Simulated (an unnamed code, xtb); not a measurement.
Breaking the Se1–H2 bond in FHSe (SMILES F[SeH]) (multiplicity 1 held, fragments rigid). Energies count from the point at 1.478 Å.
Geometry at that point (charge 0, multiplicity 1):
```xyz
3

Se    -0.1156    -0.2234     0.2595
H     -0.8996    -0.9550    -0.7575
F      0.5367     0.9499    -0.8963
```

| level | energy at R = 4.729 Å (eV) | cost |
|---|---|---|
| GFN2-xTB | 3.569 | - |
| U-HF/cc-pVDZ | 2.424 | - |
| U-MP2/cc-pVDZ | 3.109 | - |
| R-SCS-MP2/cc-pVDZ | 3.116 | - |
| U-SCS-MP2/cc-pVDZ | 3.175 | - |
| R-CCSD/cc-pVDZ | 3.754 | - |
| U-CCSD/cc-pVDZ | 3.206 | - |
| R-CCSD(T)/cc-pVDZ | 2.883 | - |
| R-CCSDT/cc-pVDZ | 3.246 | - |
| CASSCF(4,3)/cc-pVDZ | 3.001 | - |
| SC-NEVPT2 on CASSCF(4,3)/cc-pVDZ | 3.121 | ×1 |
| FIC-NEVPT4(SD) on CASSCF(4,3)/cc-pVDZ | 3.204 | ×1 |
| FIC-MRCISD on CASSCF(4,3)/cc-pVDZ | 3.209 | - |
| FIC-MRCISD+Q on CASSCF(4,3)/cc-pVDZ | 3.216 | ×1 |

The rows run from 2.424 (U-HF/cc-pVDZ) to 3.754 eV (R-CCSD/cc-pVDZ). At this distance the closed-shell reference breaks down: R-CCSD ends too high and the perturbative triples of R-CCSD(T) overshoot downwards (2.883 eV, against 3.216 eV from FIC-MRCISD+Q), so both values show a failure of the method and not the bond's true energy.

R- and RO- levels are restricted; in cc, def2 and unpolarised 6-31G sets they are followed outwards from rest. U- levels take the lowest unrestricted solution at each point, which mixes spins at long bonds. Active spaces are followed from a long bond inwards. Curves can end on different states.

Cores are frozen in the correlated methods. Filled d and f shells under p-block atoms count as core.

Doubts at one or more of the structures used: a spin-contaminated determinant (U-HF/cc-pVDZ, U-MP2/cc-pVDZ, U-SCS-MP2/cc-pVDZ, U-CCSD/cc-pVDZ); a restricted determinant that unrestricted orbitals would lower (R-SCS-MP2/cc-pVDZ, R-CCSD/cc-pVDZ, R-CCSD(T)/cc-pVDZ, R-CCSDT/cc-pVDZ); other coupled-cluster roots lie near (R-CCSD/cc-pVDZ, R-CCSD(T)/cc-pVDZ, R-CCSDT/cc-pVDZ); active orbitals that take no part (CASSCF(4,3)/cc-pVDZ, SC-NEVPT2 on CASSCF(4,3)/cc-pVDZ, FIC-NEVPT4(SD) on CASSCF(4,3)/cc-pVDZ, FIC-MRCISD on CASSCF(4,3)/cc-pVDZ, FIC-MRCISD+Q on CASSCF(4,3)/cc-pVDZ).

Programs: unnamed code; xtb for the GFN methods.  The GFN methods have no spin term and hold the electronic entropy of 300 K.

Costs are rough ratios of core time to FIC-NEVPT4(SD) on CASSCF(4,3)/cc-pVDZ (about 2.1 s over the structures, on one shared machine); a dash marks a level with no comparable run of its own.
